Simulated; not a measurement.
Computed with an electronic-structure code on PBE0-D4/def2-TZVP structures; ΔE is electronic, products minus reactants. CBS: MP2 limit from def2 TZ/QZ plus the TZ coupled-cluster correction, frozen cores. DFT in def2-TZVPP. For Ga outer-core shells are correlated without core-valence functions, which leaves a few kJ/mol of doubt a bond. Scalar relativity is left out up to krypton. One conformer a species, not always the lowest.

Consider the substitution at a C–O bond: `C[O][Ga]([F])[Cl]` + `CO[SiH](F)S` → `CO[SiH](F)SC` + `[OH][Ga]([F])[Cl]`.

```tsv
level	ΔE (kJ/mol)
PBE-D4	-52.5
MP2/def2-QZVPP	-57.6
```

(1) What does CCSD(T)/CBS give? (Best estimate.)

Largest T1 diagnostic among the species: 0.014.

Answers

(1) The program gave: -52.1 kJ/mol. The listed levels differ from it by -0.4, -5.5 kJ/mol.

In def2-TZVPP, CCSD(T) changes the Hartree–Fock value by −9.8 kJ/mol (the triples alone add −1.9 kJ/mol) and MP2 changes it by −17.2 kJ/mol. The D4 term adds −4.3 kJ/mol with B3LYP and −2.3 kJ/mol with PBE0; it sums over pairs of atoms, weighted by their polarisabilities, and B3LYP, whose exchange is more repulsive, gets the larger term.

CCSD(T)/CBS has its own doubt, a few kJ/mol and more with outer-core shells, so smaller differences from it don't rank the levels.

B3LYP here is the variant with VWN-RPA as its local correlation; programs differ in this.

Wall-clock times of runs on species here (5 to 13 atoms): PBE-D4/def2-TZVPP single point (4 runs), 2.4 to 3.8 s each on 2 to 4 threads, plus one NVIDIA H100 GPU for one of the runs; PBE0-D4/def2-TZVP vibrational analysis (3 runs), 88 s to 2.6 min each on 2 to 4 threads. They ran on various AMD EPYC, Arm Neoverse and Intel Xeon processors (where recorded). Some hosts and some GPUs were shared with other jobs. The program was a development build.
